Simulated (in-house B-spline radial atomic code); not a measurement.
Spin-orbit splittings of orbital energies (j = l + 1/2 less j = l - 1/2) and ratios of mean radii (lower j over upper j) along the 79-electron series, configuration [Xe] 4f14 5d10 6s1. Computed with a B-spline radial code for spherical atoms: Dirac-Hartree-Fock, average of the configuration, finite nuclei.

| ion | Z | splitting of 4p (eV) | radius ratio of 4p | splitting of 5p (eV) | radius ratio of 5p | splitting of 4f (eV) | radius ratio of 4f |
| --- | --- | --- | --- | --- | --- | --- | --- |
| Au | 79 | 99.88 | 0.9271 | 17.154 | 0.91556 | 4.0083 | 0.98668 |
| Hg+ | 80 | 107.09 | 0.92531 | 18.909 | 0.91561 | 4.3844 | 0.98667 |
| Tl2+ | 81 | ? | ? | ? | ? | ? | ? |
| Pb3+ | 82 | 122.87 | 0.92165 | 23.036 | 0.9159 | 5.2173 | 0.98662 |
| Bi4+ | 83 | 131.48 | 0.91977 | 25.401 | 0.91589 | 5.6754 | 0.98656 |
| Po5+ | 84 | 140.62 | 0.91785 | 27.972 | 0.91573 | 6.1627 | 0.98648 |
| At6+ | 85 | 150.3 | 0.9159 | 30.755 | 0.91541 | 6.6802 | 0.98638 |
| Rn7+ | 86 | ? | ? | ? | ? | ? | ? |
| Fr8+ | 87 | 171.4 | 0.91189 | 36.986 | 0.91435 | 7.8103 | 0.98612 |
| Ra9+ | 88 | 182.89 | 0.90983 | 40.455 | 0.91362 | 8.4253 | 0.98597 |
| Ac10+ | 89 | 195.04 | 0.90772 | 44.174 | 0.91278 | 9.0751 | 0.98581 |
| Th11+ | 90 | 207.89 | 0.90558 | 48.154 | 0.91182 | 9.761 | 0.98563 |
| Pa12+ | 91 | 221.47 | 0.90338 | 52.41 | 0.91076 | 10.484 | 0.98544 |
| U13+ | 92 | 235.82 | 0.90115 | 56.951 | 0.90961 | 11.246 | 0.98525 |
| Np14+ | 93 | 251 | 0.89885 | 61.8 | 0.90836 | 12.048 | 0.98504 |
| Pu15+ | 94 | 267.01 | 0.89652 | 66.963 | 0.90703 | 12.891 | 0.98482 |
| Am16+ | 95 | 283.93 | 0.89413 | 72.463 | 0.9056 | 13.776 | 0.98459 |
| Cm17+ | 96 | 301.8 | 0.89168 | 78.319 | 0.9041 | 14.705 | 0.98436 |
| Bk18+ | 97 | 320.66 | 0.88917 | 84.545 | 0.90251 | 15.679 | 0.98411 |
| Cf19+ | 98 | 340.56 | 0.88661 | 91.161 | 0.90085 | 16.7 | 0.98386 |
| Es20+ | 99 | 361.56 | 0.88399 | 98.19 | 0.8991 | 17.77 | 0.98361 |
| Fm21+ | 100 | ? | ? | ? | ? | ? | ? |
| Md22+ | 101 | 407.1 | 0.87856 | 113.57 | 0.89539 | 20.057 | 0.98307 |
| No23+ | 102 | 431.77 | 0.87574 | 121.98 | 0.89341 | 21.279 | 0.98279 |

(1) Fill in the row of Tl2+.

(2) Fill in the row of Rn7+.

(3) Fill in the row of Fm21+.

(4) With what power of Z does the column «splitting of 5p (eV)» change over this range?

Answers

(1) splitting of 4p (eV): 114.74; radius ratio of 4p: 0.9235; splitting of 5p (eV): 20.872; radius ratio of 5p: 0.91579; splitting of 4f (eV): 4.7873; radius ratio of 4f: 0.98666.

(2) splitting of 4p (eV): 160.55; radius ratio of 4p: 0.91392; splitting of 5p (eV): 33.756; radius ratio of 5p: 0.91495; splitting of 4f (eV): 7.229; radius ratio of 4f: 0.98626.

(3) splitting of 4p (eV): 383.72; radius ratio of 4p: 0.88131; splitting of 5p (eV): 105.65; radius ratio of 5p: 0.89728; splitting of 4f (eV): 18.888; radius ratio of 4f: 0.98334.

(4) A fit of the logarithm of its size against log Z from Z = 79 to 102 has slope 7.69. An unscreened hydrogenic electron would give 4 at low Z; screening and relativity both raise the apparent power.

Timing: 24 timed runs behind this took 0.74 to 3 s of wall time each (median 1.5 s), on one thread (processor not recorded).
